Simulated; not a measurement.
Consider the formal hydrolysis of a C–N bond: `NC(O)N[SiH3]` + H₂O → `OC(O)N[SiH3]` + NH₃.

Gas-phase electronic energies from the program, PBE0-D4/def2-TZVP geometries. CCSD(T)/CBS is the MP2 limit (def2-TZVPP, def2-QZVPP) plus CCSD(T) − MP2 in def2-TZVPP, frozen cores. This one scheme is used for every species. DFT in def2-TZVPP. B3LYP here is the variant with VWN-RPA as its local correlation; programs differ in this. Each species was taken in one conformer, which may not be the lowest.

```json
{"level": "PBE0-D4", "ΔE (kJ/mol)": "-3.1"}
{"level": "B3LYP-D4", "ΔE (kJ/mol)": "-4.5"}
{"level": "r2SCAN", "ΔE (kJ/mol)": "-7.2"}
{"level": "CCSD(T)/def2-TZVPP", "ΔE (kJ/mol)": "-2.2"}
```

Q: What does CCSD(T)/CBS give? (Estimate.)

A: Computed: +0.4 kJ/mol. The listed levels differ from it by -3.5, -4.9, -7.6, -2.6 kJ/mol.

Largest T1 diagnostic among the species: 0.011.

In def2-TZVPP, CCSD(T) changes the Hartree–Fock value by +8.3 kJ/mol (the triples alone add +0.6 kJ/mol) and MP2 changes it by +11.1 kJ/mol. The D4 term adds +3.2 kJ/mol with B3LYP and +1.8 kJ/mol with PBE0; it sums over pairs of atoms, weighted by their polarisabilities, and B3LYP, whose exchange is more repulsive, gets the larger term.

CCSD(T)/CBS has its own doubt, a few kJ/mol and more with outer-core shells, so smaller differences from it don't rank the levels.

Wall-clock times of runs on species here (3 to 13 atoms): PBE0-D4/def2-TZVPP single point (4 runs), 0.2 to 3.5 s each; CCSD(T)/def2-TZVPP single point (4 runs), 0.3 s to 4.5 min each. They ran on 2 to 4 threads of AMD EPYC 7R13 or Arm Neoverse V1 (where recorded). Some hosts were shared with other jobs. The program was a development build.
